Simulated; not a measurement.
Ds, configuration [Rn] 5f14 6d9 7p1 (a chosen configuration; the ground configuration is not known).

Method: Dirac Kohn-Sham, PW91, spin-unpolarised, spherical densities, finite nucleus; open shells are shared between the two j in proportion to 2j + 1; Fermi nuclear charge, rms radius 6.05 fm (estimated from 0.836 A^(1/3) + 0.57 fm); computed with a radial shooting solver on a logarithmic mesh with Libxc functionals.

Energy parts (hartree):
part                        energy
total                  -45064.7322
kinetic                 63030.6004
electron-nucleus      -123597.3092
Hartree                 16182.5924
exchange-correlation     -680.6159

Orbitals (lengths in bohr, moments of r in powers of bohr; <r^-3> diverges for s and p1/2; r(max) is where P^2 peaks):
orbital      occ.  eigenvalue (hartree)    r(max)      <r^2>      <r>  <r^-3>
1s1/2           2             -6695.904  0.005544  0.0001504  0.01017       -
2s1/2           2             -1348.109   0.03588   0.002141  0.04172       -
2p1/2           2             -1312.985   0.02367   0.001388  0.03253       -
2p3/2           4             -953.3420   0.03533   0.002537  0.04556   69100
3s1/2           2             -359.0732    0.1030    0.01411   0.1103       -
3p1/2           2             -341.8131   0.09383    0.01234   0.1021       -
3p3/2           4             -255.2523    0.1165    0.01831   0.1253   18610
3d3/2           4             -227.9914   0.08816    0.01342   0.1069    3368
3d5/2           6             -212.8536   0.09374    0.01495   0.1133    2277
4s1/2           2             -101.2559    0.2282    0.06356   0.2368       -
4p1/2           2             -92.83386    0.2225    0.06174   0.2324       -
4p3/2           4             -68.36634    0.2640    0.08599   0.2750    5407
4d3/2           4             -55.18974    0.2501    0.08191   0.2666   953.9
4d5/2           6             -51.15966    0.2609    0.08888   0.2781   622.0
4f5/2           6             -33.84504    0.2139    0.07670   0.2577   168.1
4f7/2           8             -32.66891    0.2184    0.07977   0.2630   152.8
5s1/2           2             -25.59756    0.4561     0.2480   0.4706       -
5p1/2           2             -21.87245    0.4607     0.2581   0.4790       -
5p3/2           4             -14.98302    0.5397     0.3571   0.5640    1514
5d3/2           4              -9.54049    0.5597     0.4076   0.5996   239.2
5d5/2           6              -8.55456    0.5824     0.4436   0.6257   152.5
5f5/2           6              -2.21121    0.6347     0.6486   0.7448   29.23
5f7/2           8              -2.01427    0.6477     0.6822   0.7635   26.01
6s1/2           2              -4.38548    0.9143      1.067   0.9784       -
6p1/2           2              -3.09117    0.9643      1.240    1.052       -
6p3/2           4              -1.74975     1.165      1.891    1.298   271.6
6d3/2         3.6              -0.34647     1.440      3.828    1.807   23.59
6d5/2         5.4              -0.25512     1.537      4.622    1.976   13.44
7p1/2    0.333333              -0.13537     2.698      13.64    3.419       -
7p3/2    0.666667              -0.05878     3.760      29.67    4.996   12.11

The highest occupied level is 7p3/2 at -1.599 eV. The density falls to 0.001 e/bohr^3 at r = 4.70 bohr.

Run time: the calculation behind this took 0.23 s of wall time on one thread (processor not recorded).
